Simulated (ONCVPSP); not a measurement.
**Plane-wave convergence, ONCV potential for Mo**

molybdenum (Mo), optimised norm-conserving Vanderbilt (ONCV), made with ONCVPSP 4.0.1 (PBE, scalar-relativistic). Core [Ar] 3d10, reference 4s2 4p6 4d5 5s0.75 5p0.25. Waves: 4s+5s: rc 1.80 bohr, ncon 4, nbas 7, qcut 5.4 1/bohr, 3 projectors, debl 1.9 Ha; 4p+5p: rc 1.75 bohr, ncon 5, nbas 8, qcut 7.9 1/bohr, 2 projectors; 4d: rc 2.15 bohr, ncon 3, nbas 8, qcut 7.6 1/bohr, 2 projectors, debl 1.1 Ha. Local part: polynomial inside 1.25 bohr (lpopt 5, dvloc0 1 Ha). Core correction: none.

Q: For each optimised wave give the share of its norm inside rc, the residual kinetic energy above qcut (Ha) and the cutoffs (Ha) for errors of 10, 1, 0.1 and 0.01 mHa per electron.

A:

| wave | norm inside rc | residual KE | 10 mHa | 1 mHa | 0.1 mHa | 0.01 mHa |
| --- | --- | --- | --- | --- | --- | --- |
| 4s | 0.949 | 2.7e-04 | 7.6 | 12.4 | 28.2 | 40.6 |
| 5s | 0.053 | 2.1e-04 | 3.8 | 11.5 | 17.3 | 45.1 |
| s projector 3 | 0.146 | 1.8e-03 | 10.5 | 15.8 | 30.0 | 50.7 |
| 4p | 0.872 | 1.8e-05 | 9.6 | 22.1 | 27.5 | 41.3 |
| 5p | 0.018 | 1.8e-06 | 5.6 | 9.0 | 21.6 | 27.7 |
| 4d | 0.661 | 1.7e-08 | 13.0 | 17.1 | 20.5 | 23.3 |
| d projector 2 | 0.224 | 1.3e-07 | 13.9 | 18.2 | 21.7 | 24.6 |

The occupied waves need 22 Ha and 28 Ha for 1 and 0.1 mHa. 1 of 4 tests not solved or not reliable.

Time and hardware: the ONCVPSP run behind this needed 3.4 s of wall time on one thread (processor not recorded).
